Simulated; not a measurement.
Consider the substitution at a C–O bond: `OC1N[SiH2]1` + NH₃ → `NC1N[SiH2]1` + H₂O.

Gas-phase electronic energies from the program, PBE0-D4/def2-TZVP geometries. CCSD(T)/CBS is the MP2 limit (def2-TZVPP, def2-QZVPP) plus CCSD(T) − MP2 in def2-TZVPP, frozen cores. This one scheme is used for every species. DFT in def2-TZVPP. HSE06 is defined as in plane-wave codes. Each species was taken in one conformer, which may not be the lowest.

`OC1N[SiH2]1`:

Z-matrix (Å, degrees):
```
C
N 1 1.470
Si 1 1.846 2 61.2
O 1 1.397 2 117.6 3 -106.1
H 1 1.091 2 113.5 3 118.7
H 2 1.009 1 118.6 3 126.5
H 3 1.480 1 116.4 2 -109.4
H 3 1.480 1 126.6 2 95.1
H 4 0.962 1 108.4 2 -86.7
```

NH₃:

Z-matrix (Å, degrees):
```
N
H 1 1.013
H 1 1.013 2 107.1
H 1 1.013 2 107.1 3 -114.5
```

`NC1N[SiH2]1`:

Z-matrix (Å, degrees):
```
C
N 1 1.500
Si 1 1.836 2 61.2
N 1 1.424 2 119.2 3 -119.3
H 1 1.091 2 114.0 3 106.6
H 2 1.010 1 117.8 3 -122.3
H 3 1.483 1 119.4 2 108.1
H 3 1.480 1 123.9 2 -97.4
H 4 1.011 1 111.5 2 51.8
H 4 1.015 1 110.8 2 -67.6
```

H₂O:

Z-matrix (Å, degrees):
```
O
H 1 0.960
H 1 0.960 2 105.1
```

```
             level  ΔE (kJ/mol)  difference from CCSD(T)/CBS
          HSE06-D4        -16.7                          3.3
           ωB97X-V        -13.5                          6.5
              BLYP         -9.3                         10.7
            r2SCAN        -13.1                          6.9
              PBE0        -15.2                          4.8
RPA@PBE/def2-TZVPP        -15.1                          4.9
SCS-MP2/def2-TZVPP        -18.5                          1.5
CCSD(T)/def2-TZVPP        -17.3                          2.7
SCS-MP2/def2-QZVPP        -20.1                         -0.1
      HF/CBS(def2)        -11.6                          8.4
       CCSD(T)/CBS        -20.0                            0
```

What do rigid-rotor, harmonic-oscillator terms from PBE0-D4/def2-TZVP frequencies (298.15 K, 1 bar) make of the CCSD(T)/CBS value? (An estimate is asked.)

Computed: ΔZPE = +0.1 kJ/mol, ΔH = -19.8 kJ/mol, ΔS = -3 J/(mol·K), ΔG = -18.9 kJ/mol.

Largest T1 diagnostic among the species: 0.013.

Leaving LDA and LC-ωPBE aside and taking each functional with its dispersion term where it has one, the values, not all of them listed here, spread over 6.6 kJ/mol, from PBE-QIDH to B97M-V. From BLYP to BHLYP (50 % exact exchange), in def2-TZVPP and without D4, ΔE moves by −3.0 kJ/mol.

CCSD(T)/CBS has its own doubt, a few kJ/mol and more with outer-core shells, so smaller differences from it don't rank the levels.

Wall times of runs on species here (3 to 10 atoms): PBE0-D4/def2-TZVPP single point (4 runs), 0.2 to 3.5 s each; CCSD(T)/def2-QZVPP single point (2 runs), 1.4 to 10 s each; wB97X-V/def2-TZVPP single point (4 runs), 0.5 to 10 s each; PBE0-D4/def2-TZVP relaxation (4 runs), 0.8 to 39 s each; MP2/def2-QZVPP single point (2 runs), 25 s each; PBE0-D4/def2-TZVP vibrational analysis (4 runs), 0.8 s to 2.5 min each. They ran on 2 threads of AMD EPYC 7R13 or Arm Neoverse V1 (where recorded). Some hosts were shared, so the times are rough. The program was a development build.
